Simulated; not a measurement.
All-electron atom: Ac43+ in [Kr] 4d10.

Method: Dirac Kohn-Sham, exchange-only PBE, spin-unpolarised, spherical densities, finite nucleus; Fermi nuclear charge, rms radius 5.6697 fm; computed with a radial shooting solver on a logarithmic mesh with Libxc functionals.

Energy parts (eV):
total: -669910.44
kinetic: 812043.00
electron-nucleus: -1627459.88
Hartree: 155560.88
exchange: -10054.44

Orbitals (lengths in bohr, moments of r in powers of bohr; <r^-3> diverges for s and p1/2):
orbital  occ.  eigenvalue (eV)       <r^4>      <r>  <r^-3>      <r^2>
1s1/2       2        -108651.0   2.337e-07  0.01434       -  0.0002874
2s1/2       2        -21585.33  0.00003225  0.05947       -   0.004258
2p1/2       2        -20875.22  0.00001860  0.04833       -   0.002952
2p3/2       4        -17626.67  0.00003336  0.05816   31320   0.004121
3s1/2       2        -6785.790    0.001115   0.1538       -    0.02718
3p1/2       2        -6464.542   0.0009482   0.1446       -    0.02447
3p3/2       4        -5711.681    0.001432   0.1617    7801    0.03037
3d3/2       4        -5196.784   0.0009086   0.1398    1376    0.02286
3d5/2       6        -5041.337    0.001023   0.1449    1081    0.02443
4s1/2       2        -2909.674     0.01810   0.3175       -     0.1137
4p1/2       2        -2766.431     0.01784   0.3136       -     0.1118
4p3/2       4        -2536.344     0.02458   0.3410    2454     0.1318
4d3/2       4        -2309.725     0.02300   0.3301   425.1     0.1249
4d5/2       6        -2263.187     0.02502   0.3377   328.9     0.1305

The highest occupied level is 4d5/2 at -2263.2 eV. The electron density at the nucleus is 4.842e+06 e/bohr^3. For comparison, the ionisation energy in NIST's Atomic Spectra Database is 2298 eV (theoretical). In exact Kohn-Sham theory the highest level is minus the ionisation energy, but local and semilocal functionals leave it too shallow, through self-interaction and a potential that decays too fast; potentials with the right tail come closer. Summed over all electrons, <r^2> = 2.755 bohr^2, which gives a Langevin (diamagnetic) susceptibility term of -2.18 x 10^-6 cm^3/mol.

Cost: the run behind this needed 0.09 s on one thread (processor not recorded).
